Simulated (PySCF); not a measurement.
Level of theory: PBE-D3(BJ)/def2-TZVP // PBE0-D3(BJ)/def2-SVP (PySCF 2.14.0). All species are isolated molecules in the gas phase. One relaxed conformer stands for a flexible species; it need not be the lowest. Excitations are Tamm–Dancoff values on a coarser integration grid. The basis has no diffuse functions, so Rydberg states are missing or too high.

Reference species (SMILES): `[Cl][Ge]([Cl])([Cl])[O]C` (neutral, multiplicity 1).

| Property | Result |
|---|---|
| HOMO–LUMO gap | 4.58 eV |
| S1–T1 gap (TDA) | 0.23 eV |

Changed species: `C[O][Ge]([Cl])([Cl])[O]C` (C–O–Ge–Cl torsion 58°, Cl–Ge–O–C torsion 58°) (2 of 4 Cl replaced by OCH3; the reference has 1 of 4 Cl replaced by OCH3).

Problem. What does the change do to the HOMO–LUMO gap and S1–T1 gap (TDA)?

Solution. the HOMO–LUMO gap increases by 0.37 eV, to 4.95 eV; the S1–T1 gap (TDA) is nearly the same.
